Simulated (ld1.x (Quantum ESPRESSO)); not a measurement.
**Reading a pseudo-wave (Np)**

Columns: radius, all-electron u(r) and pseudo u(r) of the 6s shell (level -49.74 eV) of neptunium in the configuration [Xe] 4f14 5d10 5f4 6s2 6p6 6d1.5 7s1.5 7p0; LDA (PZ), scalar-relativistic, TM scheme, ld1.x (Quantum ESPRESSO) 7.5.

```
r (bohr)  all-electron   pseudo
   0.165       -0.0396  -0.0375
   0.330       -0.1163  -0.0904
   0.495        0.5440  -0.1786
   0.660        0.3449  -0.3249
   0.825       -0.2232  -0.5373
   0.990       -0.6961  -0.7767
   1.155       -0.9488  -0.9572
   1.320       -1.0149  -1.0150
   1.485       -0.9630  -0.9630
   1.650       -0.8514  -0.8514
   1.815       -0.7191  -0.7191
   1.980       -0.5886  -0.5886
   2.145       -0.4712  -0.4712
   2.310       -0.3709  -0.3709
   2.475       -0.2883  -0.2883
   2.640       -0.2220  -0.2220
   2.805       -0.1696  -0.1696
   2.970       -0.1289  -0.1289
   3.135       -0.0974  -0.0974
   3.300       -0.0733  -0.0733
   3.465       -0.0550  -0.0550
   3.630       -0.0412  -0.0412
   3.795       -0.0308  -0.0308
   3.960       -0.0229  -0.0229
   4.125       -0.0170  -0.0170
   4.290       -0.0127  -0.0127
```

How many radial nodes do the two functions have?

The all-electron 6s function has n − l − 1 = 5 (the table is too coarse to show those close to the nucleus); the pseudo-wave has 0, since the states of the same l below it are removed with the core.

At about which radius was the pseudo-wave matched?

1.45 bohr, where the columns begin to agree (steps of 0.17 bohr).

Is the pseudo-wave norm-conserving?

Yes: the TM scheme keeps the norm inside the radius equal to the all-electron one, which fixes the energy derivative of the logarithmic derivative at the level.

Timing: the calculation behind this took 2.5 s on one thread (processor not recorded).
